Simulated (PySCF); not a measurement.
C 1s core levels and what the atom is bonded to

Gas-phase molecules, one conformer each, relaxed by PBE0-D3(BJ)/def2-SVP with no frequency check. Core levels by delta-SCF with SCAN, pcX-2 on the ionised atom and pcseg-1 elsewhere, spin-free X2C; energies from the vacuum level.

```json
{"structure (SMILES)": "[SiH3]CS[SiH3]", "C bonded to": "1 S + 1 Si + 2 H", "mean electronegativity of these (Pauling)": "2.22", "C 1s (eV)": "291.03"}
{"structure (SMILES)": "C[CH2][Ge]([NH2])([SiH3])[Cl]", "C bonded to": "1 C + 1 Ge + 2 H", "mean electronegativity of these (Pauling)": "2.24", "C 1s (eV)": "?"}
{"structure (SMILES)": "OC([SiH3])([SiH3])C[SiH3]", "C bonded to": "1 C + 1 O + 2 Si", "mean electronegativity of these (Pauling)": "2.45", "C 1s (eV)": "291.31"}
{"structure (SMILES)": "[SiH3]CCO[SiH3]", "C bonded to": "1 C + 1 O + 2 H", "mean electronegativity of these (Pauling)": "2.60", "C 1s (eV)": "292.40"}
{"structure (SMILES)": "F[C](Cl)([GeH3])[GeH3]", "C bonded to": "1 Cl + 1 F + 2 Ge", "mean electronegativity of these (Pauling)": "2.79", "C 1s (eV)": "293.56"}
{"structure (SMILES)": "CC(O)([SiH3])[O][GeH3]", "C bonded to": "1 C + 2 O + 1 Si", "mean electronegativity of these (Pauling)": "2.83", "C 1s (eV)": "292.95"}
{"structure (SMILES)": "ClC([O][GeH3])[O][GeH3]", "C bonded to": "1 Cl + 2 O + 1 H", "mean electronegativity of these (Pauling)": "3.06", "C 1s (eV)": "295.01"}
```

Problem. Fit a straight line to the complete rows and predict the core level of C in C[CH2][Ge]([NH2])([SiH3])[Cl], bonded to 1 C + 1 Ge + 2 H.

Solution. E = 280.086 + 4.749·χ (6 points, rms 0.38 eV, correlation 0.960). At 2.24 this gives 290.72 eV; the calculation itself gave 290.40 eV, so the fit is off by 0.32.

For scale, for C[CH2][Ge]([NH2])([SiH3])[Cl]: hardware: 1 thread of Arm Neoverse V1 (aarch64), shared host; wall time 57 s, peak memory 0.71 GiB, launched as `OMP_NUM_THREADS=1 python cluster_run.py task.json out`.
